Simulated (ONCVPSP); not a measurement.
Scattering properties, ONCV potential for Ba (Z = 56)

```
Element                 : Ba (Z = 56)
Generator               : ONCVPSP 4.0.1
Type                    : optimised norm-conserving Vanderbilt (ONCV)
Functional              : PBEsol
Relativity              : scalar-relativistic
Frozen core             : [Kr] 4d10
Valence charge          : 10
Reference configuration : 5s2 5p6 (charge +2)
Partial waves           : 5s: rc 1.90 bohr, ncon 4, nbas 7, qcut 3.8 1/bohr, 1 projector; 5p: rc 2.25 bohr, ncon 3, nbas 6, qcut 4.8 1/bohr, 2 projectors, debl 2 Ha; d scattering state at 0.07 Ha: rc 2.30 bohr, ncon 4, nbas 9, qcut 3.6 1/bohr, 2 projectors, debl 3.1 Ha
Local potential         : polynomial inside 1.75 bohr (lpopt 3, dvloc0 4 Ha)
Core correction         : Teter function, fcfact 2, rcfact 1.2
```

In the d channel the program set the typed energies aside and used 0.050, 3.150 Ha.

The phase is arctan(r·R′/R) of the radial function R(r), unwrapped; energies in Ha, scanned from -3 to 5 Ha. A pole is an energy at which the radial function vanishes at the test radius. The pseudo phase is shifted by a multiple of π to meet the all-electron one at the reference energy, and phase errors are pseudo minus all-electron; the curves can meet again beyond the range given. Levels narrower than the energy grid can be missing from the lists of poles.

```csv
channel,radius (bohr),reference energy (Ha),"poles, all-electron","poles, pseudo",unbroken range about the reference energy with phases within 0.05 rad,phase error 1 Ha above the reference energy (rad)
s,1.93,-1.69,-0.44,-0.25,-2.3 to 0.4,+0.017
p,2.29,-1.14,-0.39,"-0.39, 4.99",the whole range,+0.000
d,2.33,0.05,0.90,0.89,the whole range,-0.001
```

Note: ghosts flagged at negative energy: s at -6152.6 eV; no localised positive-energy state flagged. A true bound ghost makes a file unfit for plane-wave use.

Phases in the p channel:

| E (Ha) | all-electron | pseudo |
| --- | --- | --- |
| -2.98 | 1.240 | 1.241 |
| -2.76 | 1.202 | 1.202 |
| -2.54 | 1.148 | 1.149 |
| -2.32 | 1.067 | 1.068 |
| -2.10 | 0.933 | 0.934 |
| -1.88 | 0.675 | 0.675 |
| -1.66 | 0.126 | 0.127 |
| -1.44 | -0.639 | -0.639 |
| -1.22 | -1.099 | -1.099 |
| -1.00 | -1.320 | -1.320 |
| -0.78 | -1.442 | -1.442 |
| -0.56 | -1.523 | -1.523 |
| -0.34 | -1.583 | -1.583 |
| -0.12 | -1.633 | -1.633 |
| 0.10 | -1.680 | -1.680 |
| 0.32 | -1.729 | -1.728 |
| 0.54 | -1.783 | -1.783 |
| 0.76 | -1.851 | -1.851 |
| 0.98 | -1.945 | -1.945 |
| 1.20 | -2.093 | -2.093 |
| 1.42 | -2.360 | -2.359 |
| 1.64 | -2.876 | -2.873 |
| 1.86 | -3.563 | -3.559 |
| 2.08 | -4.014 | -4.011 |
| 2.30 | -4.245 | -4.242 |
| 2.52 | -4.373 | -4.371 |
| 2.74 | -4.454 | -4.452 |
| 2.96 | -4.510 | -4.508 |
| 3.18 | -4.551 | -4.550 |
| 3.40 | -4.583 | -4.582 |
| 3.62 | -4.609 | -4.608 |
| 3.84 | -4.630 | -4.630 |
| 4.06 | -4.649 | -4.649 |
| 4.28 | -4.665 | -4.665 |
| 4.50 | -4.680 | -4.681 |
| 4.72 | -4.694 | -4.695 |
| 4.94 | -4.707 | -4.709 |

Time and hardware: the ONCVPSP run behind this took 3.8 s (wall time) on one thread (processor not recorded).
